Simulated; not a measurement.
Calculated with an electronic-structure code (gas phase, PBE0-D4/def2-TZVP geometries, no zero-point term in ΔE). CBS: MP2 limit from def2 TZ/QZ plus the TZ coupled-cluster correction, frozen cores. For Ge outer-core shells are correlated without core-valence functions, which leaves a few kJ/mol of doubt a bond. Scalar relativity is left out up to krypton. Each species was taken in one conformer, which may not be the lowest.

`COC(N)(F)F` + `[Cl][GeH2][Cl]` → `[CH3][GeH]([Cl])[Cl]` + `NC(O)(F)F`  (formal exchange of groups at a C–O bond)

```tsv
species	CCSD(T)/CBS(def2) energy (Eh)
`COC(N)(F)F`	-408.57460
`[Cl][GeH2][Cl]`	-2996.94498
`[CH3][GeH]([Cl])[Cl]`	-3036.22487
`NC(O)(F)F`	-369.33079
```

(1) Work out ΔE.

Largest T1 diagnostic among the species: 0.011.

Results:

(1) ΔE = (-3036.22487) + (-369.33079) − (-408.57460) − (-2996.94498) = -0.03608 Eh = -22.6 kcal/mol.

In def2-TZVPP, CCSD(T) changes the Hartree–Fock value by −3.1 kcal/mol (the triples alone add −0.2 kcal/mol) and MP2 changes it by −5.1 kcal/mol.

Wall-clock times of runs on species here: CCSD(T)/def2-TZVPP single point (4 runs), 11 s to 2.9 min each. They ran on 2 to 4 threads of various AMD EPYC, Arm Neoverse and Intel Xeon processors (where recorded). Some shared hosts; development build.
